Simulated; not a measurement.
Compare A (`C[N]([SiH3])[ZnH]`) with its isomer B (`C[SiH2][NH][ZnH]`).

Program: an electronic-structure code. Geometries: PBE0-D4/def2-TZVP. ΔE: electronic, gas phase. CCSD(T)/CBS adds triple-zeta CCSD(T) − MP2 to the extrapolated MP2 energy (def2 sets, frozen cores). Functionals use def2-TZVPP. B3LYP here is the variant with VWN-RPA as its local correlation; programs differ in this. Scalar relativity is left out up to krypton. One conformer a species, not always the lowest.

Q: Which is lower in electronic energy at CCSD(T)/CBS, and by how much? (Best estimate.)

A: Computed: B, by 22.9 kcal/mol.

Q: Give E(B) − E(A) in kcal/mol with B3LYP-D4, B2PLYP, CCSD(T)/def2-TZVPP, r2SCAN-D4, PBE0-D4, LDA (SPW92), PBE-D4. (Best estimate.)

A: Computed: B3LYP-D4 -21.7, B2PLYP -22.2, CCSD(T)/def2-TZVPP -22.2, r2SCAN-D4 -23.2, PBE0-D4 -22.4, LDA (SPW92) -21.5, PBE-D4 -21.7. None reverses the order clearly.

Q: Does the order hold for the free energy at 298.15 K (harmonic terms from PBE0-D4)? (Estimate.)

A: the program gave: Yes: G(B) − G(A) = -22.4 kcal/mol, for one conformer each. Modes under 60 cm⁻¹, often nearly free rotors, make the harmonic entropy too high.

Largest T1 diagnostic: 0.015.

Leaving LDA and LC-ωPBE aside and taking each functional with its dispersion term where it has one, the values, not all of them listed here, spread over 2.6 kcal/mol, from r2SCAN0-D4 to BLYP-D4. At CCSD(T), def2-SVP lies +6.0 kcal/mol from the extrapolated value and def2-TZVPP +0.8 kcal/mol.

Wall-clock times of runs on species here (11 atoms): BLYP-D4/def2-TZVPP single point (2 runs), 1.2 to 1.6 s each; PBE0-D4/def2-TZVPP single point (2 runs), 1.9 to 2.9 s each; B3LYP-D4/def2-TZVPP single point (2 runs), 3.2 to 4.4 s each; PBE0-D4/def2-TZVP vibrational analysis (2 runs), 85 s to 2.6 min each. They ran on 4 threads of Intel Xeon 6985P-C or Intel Xeon Platinum 8488C. The hosts were shared, and the program was a development build.
